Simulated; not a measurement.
Reactions of C2H6O2Si (`C=C(O)[SiH2]O`).

Isolated molecules relaxed with PBE0-D4/def2-TZVP; ΔE leaves out vibrations. CCSD(T)/CBS is the MP2 limit (def2-TZVPP, def2-QZVPP) plus CCSD(T) − MP2 in def2-TZVPP, frozen cores. This one scheme is used for every species. DFT in def2-TZVPP. For Ga, Se outer-core shells are correlated without core-valence functions, which leaves a few kJ/mol of doubt a bond. Scalar relativity is left out up to krypton. Each species was taken in one conformer, which may not be the lowest. Close contacts that the SMILES don't draw, and that count in the energies: Ga···O 2.18 Å in `C=C(O)[Se][GaH2]`.

| reaction | CCSD(T)/CBS(def2) (eV) |
| --- | --- |
| `C=C(O)[SiH2]O` + `[GaH2][SeH]` → `C=C(O)[Se][GaH2]` + silanol | ? |
| `C=C(O)[SiH2]O` → `O=CC[SiH2]O` | ? |
| `C=C(O)[SiH2]O` + `C=O` → `C=C(O)[SiH2]C=O` + H₂O | 1.13 |
| `C=C(O)[SiH2]O` + `CNC(N)[SiH3]` → `NC([SiH3])[SiH2]O` + `C=C(O)NC` | -0.40 |
| `C=C(O)[SiH2]O` + H₂ → `C=C(O)[SiH3]` + H₂O | 0.80 |
| `C=C(O)[SiH2]O` → `C[SiH2]C(=O)O` | 0.16 |
| `C=C(O)[SiH2]O` + `CBNC` → `CB[SiH2]O` + `C=C(O)NC` | 1.99 |
| `C=C(O)[SiH2]O` → `O=C(O)C[SiH3]` | 0.27 |

(1) Fill in the missing values. (An estimate is asked.)

Largest T1 diagnostic: 0.015, for `C=O`.

Answers

(1) The calculation gave: `C=C(O)[SiH2]O` + `[GaH2][SeH]` → `C=C(O)[Se][GaH2]` + silanol: +0.44 eV; `C=C(O)[SiH2]O` → `O=CC[SiH2]O`: -0.51 eV.

Wall-clock times of runs on species here (2 to 12 atoms): CCSD(T)/def2-QZVPP single point (3 runs), 0.15 to 7 s each on 2 threads; PBE0-D4/def2-TZVP vibrational analysis (12 runs), 0.15 s to 3.7 min each on 2 to 4 threads. They ran on various Arm Neoverse processors (where recorded). Some hosts were shared, so the times are rough. The program was a development build.
